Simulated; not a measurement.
Reactions of Cl2FHMoOS (`[OH][Mo]([F])(=[S])([Cl])[Cl]`).

Computed with an electronic-structure code on PBE0-D4/def2-TZVP structures; ΔE is electronic, products minus reactants. CCSD(T)/CBS is the MP2 limit (def2-TZVPP, def2-QZVPP) plus CCSD(T) − MP2 in def2-TZVPP, frozen cores. This one scheme is used for every species. Functionals use def2-TZVPP. B3LYP here is the variant with VWN-RPA as its local correlation; programs differ in this. def2 core potentials past Kr. For Mo outer-core shells are correlated without core-valence functions, which leaves a few kJ/mol of doubt a bond. One conformer a species, not always the lowest.

| reaction | CCSD(T)/CBS(def2) (kcal/mol) |
| --- | --- |
| `[OH][Mo]([F])(=[S])([Cl])[Cl]` + H–F → `[OH][Mo]([F])([F])(=[S])[Cl]` + HCl | 0.3 |
| `[OH][Mo]([F])(=[S])([Cl])[Cl]` + `CO[SiH](N)N` → `C[O][Mo]([OH])([F])(=[S])[Cl]` + `N[SiH](N)Cl` | -5.4 |
| `[OH][Mo]([F])(=[S])([Cl])[Cl]` + CH₃OH → `C[O][Mo]([F])(=[S])([Cl])[Cl]` + H₂O | -9.5 |
| `[OH][Mo]([F])(=[S])([Cl])[Cl]` + H–F → `[F][Mo]([F])(=[S])([Cl])[Cl]` + H₂O | -4.5 |
| `[OH][Mo]([F])(=[S])([Cl])[Cl]` + CH₃OH → `C[O][Mo]([OH])([F])(=[S])[Cl]` + HCl | ? |

Fill in the missing values. (Best estimate.)

Computed: `[OH][Mo]([F])(=[S])([Cl])[Cl]` + CH₃OH → `C[O][Mo]([OH])([F])(=[S])[Cl]` + HCl: -5.4 kcal/mol.

Largest T1 diagnostic: 0.025, for `C[O][Mo]([OH])([F])(=[S])[Cl]`.

Wall-clock times of runs on species here (2 to 11 atoms): CCSD(T)/def2-QZVPP single point (4 runs), 0.75 to 87 s each on 2 threads; PBE0-D4/def2-TZVP vibrational analysis (10 runs), 0.8 s to 3.2 min each on 2 to 8 threads, plus one NVIDIA H100 GPU for 2 of the runs. They ran on various AMD EPYC and Arm Neoverse processors (where recorded). Some hosts and some GPUs were shared, and the program was a development build.
